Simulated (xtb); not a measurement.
Cl$_{2}$Sr (SMILES [Cl][Sr][Cl]), singlet, geometry from GFN2-xTB (such geometries of metal compounds can be far from the true shape).

xtb was given this input:
```
$ xtb mol.xyz --gfn 2 --etemp 10000 --json

# file mol.xyz
3

Sr     0.29122395    -0.61094818     0.12088586
Cl     1.08031446     1.07365832    -1.54654975
Cl    -1.73128564     0.29199055     1.27633429
```

Problem. Give the partial charges in atom order at the level GFN2-xTB in xtb 6.7.1.

Solution. Sr1 0.53, Cl2 -0.26, Cl3 -0.26

Problem. Give the dipole moment at the level GFN2-xTB.

Solution. 1.65 D

Problem. What is the computed total energy (a free energy at this electronic temperature) (GFN2-xTB)?

Solution. -9.7448 Eh

Problem. What is the computed HOMO-LUMO gap (GFN2-xTB)?

Solution. 2.62 eV
